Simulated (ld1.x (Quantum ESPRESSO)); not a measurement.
## Ga RRKJ: all-electron and pseudo phase curves

| Quantity | Value |
| --- | --- |
| Element | gallium |
| Generator | ld1.x (Quantum ESPRESSO) 7.5 |
| Type | norm-conserving RRKJ (Kleinman–Bylander form) |
| Functional | BLYP |
| Relativity | scalar-relativistic |
| Frozen core | [Ne] |
| Valence charge | 21 |
| Reference configuration | 3s2 3p6 3d10 4s2 4p0 (charge +1) |
| Partial waves | 3s (bound): rc 1.05 bohr; 3d (bound): rc 0.65 bohr; 4f channel at -0.1 Ry: rc 1.00 bohr; 3p (bound): rc 1.00 bohr |
| Local potential | the p channel |
| Core correction | Bessel-smoothed model core inside 0.35 bohr |

Occupied shells without a wave of their own: 4s. They enter only through the test configuration that unscreens the potential, and ld1.x also counts them in the model core charge.

The phase is arctan(r·u′/u) with u = r·R(r), unwrapped; energies in Ry, scanned from -13 to 5 Ry. A pole is an energy at which the radial function vanishes at the test radius. The pseudo phase is shifted by a multiple of π to meet the all-electron one at the reference energy, and phase errors are pseudo minus all-electron; the curves can meet again beyond the range given. Levels narrower than the energy grid can be missing from the lists of poles.

```json
{"channel": "s", "radius (bohr)": "1.14", "reference energy (Ry)": "-11.47", "poles, all-electron": "-10.02", "poles, pseudo": "-10.04", "unbroken range about the reference energy with phases within 0.05 rad": "below -0.7", "phase error 1 Ry above the reference energy (rad)": "-0.001"}
{"channel": "p", "radius (bohr)": "1.14", "reference energy (Ry)": "-7.86", "poles, all-electron": "-6.12", "poles, pseudo": "-6.12", "unbroken range about the reference energy with phases within 0.05 rad": "the whole range", "phase error 1 Ry above the reference energy (rad)": "-0.000"}
{"channel": "d", "radius (bohr)": "1.14", "reference energy (Ry)": "-2.01", "poles, all-electron": "0.14", "poles, pseudo": "0.14", "unbroken range about the reference energy with phases within 0.05 rad": "the whole range", "phase error 1 Ry above the reference energy (rad)": "+0.000"}
{"channel": "f", "radius (bohr)": "1.14", "reference energy (Ry)": "-0.10", "poles, all-electron": "none", "poles, pseudo": "none", "unbroken range about the reference energy with phases within 0.05 rad": "the whole range", "phase error 1 Ry above the reference energy (rad)": "+0.000"}
```

The potential misses its own reference levels by up to 0.7 eV. ld1.x takes every shell without a wave as core, so the model core holds the 4s electrons as well and exchange and correlation see them twice. This cancels in the reference configuration, but the file is broken for other ones, and its errors say nothing about a proper core correction.

Phases in the p channel:

| E (Ry) | all-electron | pseudo |
| --- | --- | --- |
| -13.00 | 1.204 | 1.203 |
| -12.04 | 1.148 | 1.147 |
| -11.08 | 1.053 | 1.051 |
| -10.12 | 0.843 | 0.840 |
| -9.16 | 0.178 | 0.174 |
| -8.20 | -0.982 | -0.982 |
| -7.24 | -1.399 | -1.400 |
| -6.28 | -1.554 | -1.554 |
| -5.32 | -1.635 | -1.636 |
| -4.36 | -1.689 | -1.691 |
| -3.40 | -1.731 | -1.733 |
| -2.44 | -1.767 | -1.770 |
| -1.48 | -1.801 | -1.805 |
| -0.52 | -1.835 | -1.840 |
| 0.44 | -1.872 | -1.879 |
| 1.40 | -1.914 | -1.924 |
| 2.36 | -1.964 | -1.978 |
| 3.32 | -2.026 | -2.046 |
| 4.28 | -2.106 | -2.138 |

Timing: the run behind this took 2 s of wall time on one thread (processor not recorded).
